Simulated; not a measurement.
Results of a calculation; reference values are marked as such.
H, 1 electrons, occupied as 1s1. Level of theory: Dirac Kohn-Sham, LDA (Slater exchange, Perdew-Wang correlation), spin-unpolarised, spherical densities, finite nucleus; Gaussian nuclear charge, rms radius 0.8783 fm (a radial shooting solver on a logarithmic mesh with Libxc functionals).

Radial electron density D(r) = 4 pi r^2 rho(r):

```
   r/bohr * D(r) (the largest magnitude, 0.482, reaches the edge; | marks zero)
  0.07391 | *
  0.08673 | *
    0.101 |  *
   0.1185 |   *
   0.1379 |     *
   0.1606 |      *
   0.1884 |         *
   0.2194 |           *
   0.2574 |               *
   0.2997 |                  *
   0.3489 |                       *
   0.4094 |                            *
   0.4767 |                                 *
   0.5594 |                                       *
   0.6512 |                                             *
   0.7581 |                                                 *
   0.8896 |                                                     *
    1.036 |                                                      *
    1.215 |                                                     *
    1.415 |                                                 *
    1.647 |                                            *
    1.933 |                                    *
     2.25 |                           *
    2.641 |                   *
    3.074 |            *
    3.579 |      *
      4.2 |  *
    4.889 |*
    5.738 *
    6.679 *
```

D(r) has 1 maximum, at r = 1.06 bohr.

Cost: the run behind this took 0.03 s (wall time) on one thread (processor not recorded).
